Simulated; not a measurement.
`[F][AlH][SH]` + `O[Si]1(F)C[Se]1` → `[OH][Al]([F])[SH]` + `F[SiH]1C[Se]1`  (redistribution)

Program: an electronic-structure code. Geometries: PBE0-D4/def2-TZVP. ΔE: electronic, gas phase. CCSD(T)/CBS adds triple-zeta CCSD(T) − MP2 to the extrapolated MP2 energy (def2 sets, frozen cores). This one scheme is used for every species. Functionals use def2-TZVPP. B3LYP here is the variant with VWN-RPA as its local correlation; programs differ in this. For Se outer-core shells are correlated without core-valence functions, which leaves a few kJ/mol of doubt a bond. Scalar relativity is left out up to krypton. Each species was taken in one conformer, which may not be the lowest.

```json
{"level": "PBE-D4", "ΔE (kJ/mol)": "-32.3", "difference from CCSD(T)/CBS": "2.1"}
{"level": "r2SCAN-D4", "ΔE (kJ/mol)": "-33.4", "difference from CCSD(T)/CBS": "1.0"}
{"level": "PBE0-D4", "ΔE (kJ/mol)": "-31.3", "difference from CCSD(T)/CBS": "3.1"}
{"level": "B3LYP-D4", "ΔE (kJ/mol)": "-32.0", "difference from CCSD(T)/CBS": "2.4"}
{"level": "ωB97X-V", "ΔE (kJ/mol)": "-31.1", "difference from CCSD(T)/CBS": "3.3"}
{"level": "ωB97M-V", "ΔE (kJ/mol)": "-30.2", "difference from CCSD(T)/CBS": "4.2"}
{"level": "B2PLYP", "ΔE (kJ/mol)": "-34.7", "difference from CCSD(T)/CBS": "-0.3"}
{"level": "PBE", "ΔE (kJ/mol)": "-33.6", "difference from CCSD(T)/CBS": "0.8"}
{"level": "r2SCAN", "ΔE (kJ/mol)": "-33.7", "difference from CCSD(T)/CBS": "0.7"}
{"level": "PBE0", "ΔE (kJ/mol)": "-32.4", "difference from CCSD(T)/CBS": "2.0"}
{"level": "B3LYP", "ΔE (kJ/mol)": "-34.1", "difference from CCSD(T)/CBS": "0.3"}
{"level": "HF/def2-TZVPP", "ΔE (kJ/mol)": "-28.7", "difference from CCSD(T)/CBS": "5.7"}
{"level": "MP2/def2-TZVPP", "ΔE (kJ/mol)": "-36.2", "difference from CCSD(T)/CBS": "-1.8"}
{"level": "SCS-MP2/def2-TZVPP", "ΔE (kJ/mol)": "-35.3", "difference from CCSD(T)/CBS": "-0.9"}
{"level": "CCSD/def2-TZVPP", "ΔE (kJ/mol)": "-33.6", "difference from CCSD(T)/CBS": "0.8"}
{"level": "CCSD(T)/def2-TZVPP", "ΔE (kJ/mol)": "-33.7", "difference from CCSD(T)/CBS": "0.7"}
{"level": "HF/def2-QZVPP", "ΔE (kJ/mol)": "-28.9", "difference from CCSD(T)/CBS": "5.5"}
{"level": "MP2/def2-QZVPP", "ΔE (kJ/mol)": "-36.8", "difference from CCSD(T)/CBS": "-2.4"}
{"level": "SCS-MP2/def2-QZVPP", "ΔE (kJ/mol)": "-35.8", "difference from CCSD(T)/CBS": "-1.4"}
{"level": "HF/CBS(def2)", "ΔE (kJ/mol)": "-28.9", "difference from CCSD(T)/CBS": "5.5"}
{"level": "MP2/CBS(def2)", "ΔE (kJ/mol)": "-37.0", "difference from CCSD(T)/CBS": "-2.6"}
{"level": "CCSD/CBS(def2)", "ΔE (kJ/mol)": "-34.4", "difference from CCSD(T)/CBS": "0.0"}
{"level": "CCSD(T)/CBS", "ΔE (kJ/mol)": "-34.4", "difference from CCSD(T)/CBS": "0"}
```

Largest T1 diagnostic among the species: 0.012.

In def2-TZVPP, CCSD(T) changes the Hartree–Fock value by −4.9 kJ/mol (the triples alone add −0.0 kJ/mol) and MP2 changes it by −7.5 kJ/mol.

CCSD(T)/CBS has its own doubt, a few kJ/mol and more with outer-core shells, so smaller differences from it don't rank the levels.

Wall times of runs on species here (5 to 8 atoms): PBE-D4/def2-TZVPP single point (4 runs), 0.95 to 3.3 s each on 2 to 4 threads; r2SCAN-D4/def2-TZVPP single point (4 runs), 1.7 to 6.5 s each on 2 to 4 threads; B97M-V/def2-TZVPP single point (3 runs), 2.6 to 13 s each on 2 threads; MP2/def2-QZVPP single point (3 runs), 14 to 23 s each on 2 to 4 threads; CCSD(T)/def2-TZVPP single point (4 runs), 6.5 s to 2.8 min each on 2 to 4 threads; CCSD(T)/def2-QZVPP single point, 4.3 min on 2 threads. The processor was Arm Neoverse V1 (where recorded). Some hosts were shared, and the program was a development build.
